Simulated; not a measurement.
Results at the PBE0-D4/def2-TZVP geometry: LUMO energy (PBE/def2-TZVPP) -1.64 eV; HOMO–LUMO gap (B3LYP/def2-TZVPP) 6.49 eV; HOMO energy (PBE0/def2-TZVPP) -7.75 eV.

Task: Which molecule gave them?
A. `FC1=C(Cl)[SiH2]1`
B. `FC1=C([SiH3])N1`
C. `[CH3][InH][CH2]O`
D. `C=C=[Se]`

Result: A. The others give `FC1=C([SiH3])N1`: -1.39, 5.72, -6.60; `[CH3][InH][CH2]O`: -2.08, 4.59, -6.44; `C=C=[Se]`: -3.22, 3.68, -6.45.

B3LYP here is the variant with VWN-RPA as its local correlation; programs differ in this.

Wall times of runs on species here: PBE0-D4/def2-TZVP vibrational analysis (3 runs), 44 s to 3 min each. They ran on 2 threads of Arm Neoverse V1. Shared hosts; development build.
